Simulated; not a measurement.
Cost and result up the ladder for trans-Cr(acnac)2 (C10H16CrN2O2) (31 atoms). Total charge 0; quintet. Geometry: PBE-D4/def2-SVP.

Cartesian coordinates in Å:
```
C 1.465 0.738 2.447
C 2.786 0.682 3.179
C 0.359 1.372 3.037
C -0.930 1.484 2.441
C -2.023 2.200 3.207
C -1.464 -0.735 -2.448
C -2.785 -0.679 -3.182
C -0.358 -1.370 -3.039
C 0.930 -1.483 -2.442
C 2.021 -2.205 -3.204
Cr 0.000 0.001 0.000
N -1.209 0.986 1.243
N 1.209 -0.985 -1.243
O 1.464 0.171 1.285
O -1.464 -0.169 -1.286
H 2.752 1.179 4.166
H 3.090 -0.376 3.316
H 3.574 1.158 2.559
H 0.497 1.815 4.033
H -1.676 2.565 4.191
H -2.888 1.524 3.371
H -2.396 3.070 2.626
H -2.179 1.143 0.941
H -2.749 -1.171 -4.171
H -3.572 -1.160 -2.565
H -3.092 0.380 -3.313
H -0.495 -1.812 -4.034
H 1.686 -2.536 -4.204
H 2.360 -3.099 -2.638
H 2.906 -1.547 -3.332
H 2.179 -1.142 -0.941
```

The program on 2 threads of AMD EPYC 7R13 on a shared host and a share (18 GiB) of an NVIDIA H100 80GB HBM3. Times are rough, and most runs start from the orbitals of an earlier one. PBE0-D4/def2-TZVP serves as the yardstick here, not as an exact answer. Differences are given only for rows in sets of like size (and for xTB, whose basis is part of the method), since another set adds its own error. Binding counts from free atoms at the same level (C triplet, Cr septet, N quartet, O triplet, H doublet; other spins of the atoms weren't run), without zero-point energy or a counterpoise term.

B3LYP takes the VWN-RPA correlation. Correlated methods freeze 19 core orbitals; core or outer-core shells of Cr are correlated, in sets that lack core-valence functions. Single mean-field runs in def2-TZVP are fitted with def2-universal-jkfit. No other spin state of charge 0 was run.

Run but left out: HF/STO-3G (⟨S²⟩ 6.31, where a pure state has 6.00).

Correlated methods converge slowly with the basis.

```json
{"level": "PBE0-D4/def2-TZVP", "functions": "575", "wall time": "5.5 s", "binding energy per atom (eV)": "4.53", "difference from PBE0-D4/def2-TZVP (eV)": "0.00"}
{"level": "PBE-D4/def2-TZVP (with forces)", "functions": "575", "wall time": "5.5 s", "binding energy per atom (eV)": "4.65", "difference from PBE0-D4/def2-TZVP (eV)": "0.12"}
{"level": "B3LYP-D4/def2-TZVP", "functions": "575", "wall time": "5.5 s", "binding energy per atom (eV)": "4.51", "difference from PBE0-D4/def2-TZVP (eV)": "-0.03"}
{"level": "PBE-D4/def2-SVP", "functions": "307", "wall time": "5.5 s", "binding energy per atom (eV)": "4.72", "difference from PBE0-D4/def2-TZVP (eV)": "–"}
{"level": "r2SCAN-D4/def2-TZVP", "functions": "575", "wall time": "6.5 s", "binding energy per atom (eV)": "4.51", "difference from PBE0-D4/def2-TZVP (eV)": "-0.02"}
{"level": "PBE0-D4/def2-SVP", "functions": "307", "wall time": "6.5 s", "binding energy per atom (eV)": "4.60", "difference from PBE0-D4/def2-TZVP (eV)": "–"}
{"level": "MP2/def2-TZVP", "functions": "575", "wall time": "8 s", "binding energy per atom (eV)": "4.41", "difference from PBE0-D4/def2-TZVP (eV)": "-0.12"}
```
